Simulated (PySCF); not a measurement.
Isomers of C9H18Ge. Level of theory: PBE0-D3(BJ)/def2-SVP geometry optimisation, gas phase (PySCF 2.14.0). One conformer each; no zero-point energy, no entropy. No frequencies were run at this level. Point groups hold within 0.08 Å.

Problem. Rank from lowest to highest electronic energy at this level (kcal/mol).
A. `[CH2:1]=[CH:2][CH2:3][Ge@@H:4]1[CH2:5][CH2:6][C@@:7]1([CH3:8])[CH2:9][CH3:10]` with C1–C2–C3–Ge4 101°, C2–C3–Ge4–C5 157°, C6–C7–C9–C10 169°, C3–Ge4–C5–C6 -132°, Ge4–C5–C6–C7 22°, C5–C6–C7–C8 90°, C3–Ge4–C7–C6 134°
B. `[CH3:1]/[CH:2]=[C:3](\[CH3:4])[C@@H:5]1[GeH2:6][CH2:7][CH2:8][C@@H:9]1[CH3:10]` with C2–C3–C5–Ge6 34°, C3–C5–Ge6–C7 -104°, C5–Ge6–C7–C8 6°, Ge6–C7–C8–C9 -33°, C7–C8–C9–C10 -179°
C. `[CH3:1][C@@H:2]1[CH2:3][C@@H:4]1[C@@H:5]1[CH2:6][CH2:7][CH2:8][CH2:9][GeH2:10]1` with C3–C4–C5–C6 -156°, C1–C2–C3–C4 -112°, C2–C3–C4–C5 112°, C4–C5–C6–C7 180°, C5–C6–C7–C8 68°
D. `[CH3:1]/[CH:2]=[C:3](/[CH3:4])[C@@H:5]1[GeH2:6][CH2:7][CH2:8][C@H:9]1[CH3:10]` with C2–C3–C5–Ge6 -102°, C3–C5–Ge6–C7 -142°, C5–Ge6–C7–C8 -12°, Ge6–C7–C8–C9 38°, C7–C8–C9–C10 -179°
E. `[CH3:1][C:2]1=[CH:3][C@@H:4]([CH:5]([CH3:6])[CH3:7])[Ge@@H:8]([CH3:9])[CH2:10]1` with C3–C4–C5–C6 180°, C2–C3–C4–C5 -138°, C3–C4–Ge8–C9 -97°, C4–Ge8–C10–C2 -17°, C1–C2–C10–Ge8 -168°
F. `[CH3:1][C@@H:2]1[CH2:3][C@H:4]1[C@@H:5]1[CH2:6][CH2:7][CH2:8][CH2:9][GeH2:10]1` with C3–C4–C5–C6 -80°, C1–C2–C3–C4 -110°, C2–C3–C4–C5 -110°, C4–C5–C6–C7 -68°, C5–C6–C7–C8 -66°
G. `[CH2:1]1[CH2:2][CH2:3][CH:4]([GeH:5]2[CH2:6][CH2:7][CH2:8][CH2:9]2)[CH2:10]1` with C3–C4–Ge5–C6 46°, C10–C1–C2–C3 -8°, C1–C2–C3–C4 -19°, C2–C3–C4–Ge5 162°, C4–Ge5–C6–C7 -101°
H. `[CH2:1]=[C:2]([CH3:3])[Ge@@H:4]1[CH2:5][CH2:6][C@@H:7]([CH2:8][CH3:9])[CH2:10]1` with C1–C2–Ge4–C5 -127°, C6–C7–C8–C9 -63°, C2–Ge4–C5–C6 -128°, Ge4–C5–C6–C7 37°, C5–C6–C7–C8 -177°, C6–C7–C10–Ge4 38°

Solution. G (0.0), E (9.3), D (16.1), H (16.9), F (18.6), C (19.0), B (20.5), A (35.1).

As drawn, the highest has a four-membered ring and a C=C bond outside aromatic rings, which the lowest lacks. Neighbours under 2.5 kcal/mol apart (C/C=C(/C)[C@@H]1[GeH2][CH2]C[C@H]1C and C=[C](C)[Ge@@H]1[CH2]C[C@@H](CC)[CH2]1; C=[C](C)[Ge@@H]1[CH2]C[C@@H](CC)[CH2]1 and C[C@@H]1C[C@H]1[C@@H]1CCC[CH2][GeH2]1; C[C@@H]1C[C@H]1[C@@H]1CCC[CH2][GeH2]1 and C[C@@H]1C[C@@H]1[C@@H]1CCC[CH2][GeH2]1; C[C@@H]1C[C@@H]1[C@@H]1CCC[CH2][GeH2]1 and C/C=C(\C)[C@@H]1[GeH2][CH2]C[C@@H]1C) can change places with a better method, another conformer or zero-point energy. C/C=C(/C)[C@@H]1[GeH2][CH2]C[C@H]1C and C/C=C(\C)[C@@H]1[GeH2][CH2]C[C@@H]1C are stereoisomers, 4.4 kcal/mol apart in the conformers taken. C[C@@H]1C[C@H]1[C@@H]1CCC[CH2][GeH2]1 and C[C@@H]1C[C@@H]1[C@@H]1CCC[CH2][GeH2]1 are stereoisomers, 0.4 kcal/mol apart in the conformers taken.

| SMILES | E (Eh) | E rel (kcal/mol) | dipole (D) | point group | A, B, C (MHz) |
| --- | --- | --- | --- | --- | --- |
| C1CC[CH]([GeH]2[CH2]CC[CH2]2)C1 | -2429.63401 | 0.0 | 0.53 | C1 | 1930, 601.7, 569.2 |
| CC1=C[C@@H](C(C)C)[Ge@@H]([CH3])[CH2]1 | -2429.61911 | 9.3 | 0.44 | C1 | 1162, 842.5, 555.3 |
| C/C=C(/C)[C@@H]1[GeH2][CH2]C[C@H]1C | -2429.60828 | 16.1 | 0.79 | C1 | 1159, 762.8, 597.7 |
| C=[C](C)[Ge@@H]1[CH2]C[C@@H](CC)[CH2]1 | -2429.60713 | 16.9 | 0.76 | C1 | 1979, 529.5, 495.7 |
| C[C@@H]1C[C@H]1[C@@H]1CCC[CH2][GeH2]1 | -2429.60437 | 18.6 | 0.65 | C1 | 1394, 677.2, 549.3 |
| C[C@@H]1C[C@@H]1[C@@H]1CCC[CH2][GeH2]1 | -2429.60379 | 19.0 | 0.83 | C1 | 1569, 645.0, 497.3 |
| C/C=C(\C)[C@@H]1[GeH2][CH2]C[C@@H]1C | -2429.60129 | 20.5 | 0.82 | C1 | 1211, 727.9, 598.7 |
| C=C[CH2][Ge@@H]1[CH2]C[C@@]1(C)CC | -2429.57800 | 35.1 | 0.51 | C1 | 1243, 824.7, 609.2 |

Problem. How do the relative energies change in single points at B97-2/pcSseg-1 (no added dispersion term) on the same geometries?

Solution. 
```csv
SMILES,PBE0-D3(BJ)/def2-SVP (kcal/mol),B97-2/pcSseg-1 (kcal/mol),shift
C1CC[CH]([GeH]2[CH2]CC[CH2]2)C1,0.0,0.0,0.0
CC1=C[C@@H](C(C)C)[Ge@@H]([CH3])[CH2]1,9.3,5.5,-3.8
C/C=C(/C)[C@@H]1[GeH2][CH2]C[C@H]1C,16.1,13.9,-2.2
C=[C](C)[Ge@@H]1[CH2]C[C@@H](CC)[CH2]1,16.9,12.0,-4.9
C[C@@H]1C[C@H]1[C@@H]1CCC[CH2][GeH2]1,18.6,18.0,-0.6
C[C@@H]1C[C@@H]1[C@@H]1CCC[CH2][GeH2]1,19.0,18.4,-0.6
C/C=C(\C)[C@@H]1[GeH2][CH2]C[C@@H]1C,20.5,18.8,-1.7
C=C[CH2][Ge@@H]1[CH2]C[C@@]1(C)CC,35.1,30.3,-4.8
```

Each column counts from its own lowest isomer. The lowest isomer stays, but the order above it changes; the largest shift is 4.9 kcal/mol.

Wall-clock times with 28 atoms in the input: B97-2/pcSseg-1 NMR shielding (8 runs), 2.6 to 4.4 min each; PBE0-D3(BJ)/def2-SVP geometry optimisation (8 runs), 6.5 to 19 min each. They ran on one thread of AMD EPYC or Intel Xeon at 2.5 GHz (where recorded). This isn't a like-for-like benchmark. Some hosts were shared with other jobs.
